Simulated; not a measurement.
Problem. The mean radii <r> (bohr) of the occupied orbitals of an atom or ion are listed with their occupations. Method: non-relativistic Kohn-Sham, PBE, spin-polarised, spherical densities, point nucleus; computed with a radial shooting solver on a logarithmic mesh with Libxc functionals.

orbital  occ.      <r>
1s up       1  0.01481
1s down     1  0.01481
2s up       1  0.06173
2s down     1  0.06173
2p up       3  0.05199
2p down     3  0.05199
3s up       1   0.1504
3s down     1   0.1504
3p up       3   0.1422
3p down     3   0.1421
3d up       5   0.1226
3d down     5   0.1226
4s up       1   0.2927
4s down     1   0.2929
4p up       3   0.2877
4p down     3   0.2880
4d up       5   0.2745
4d down     2   0.2747

Name the element and its charge. Open shells, if any, are filled with parallel spins first.

Solution. Z = 102, nobelium, charge +59: No59+ in [Kr] 4d7. The 1s radius gives Z: for a bare nucleus <r> = 1.5/Z, 0.01471 bohr for Z = 102, and screening makes it slightly larger (0.01481 here). The occupations add up to 43, and the charge is Z minus that.

The run behind this needed 0.14 s of wall time on one thread (processor not recorded).
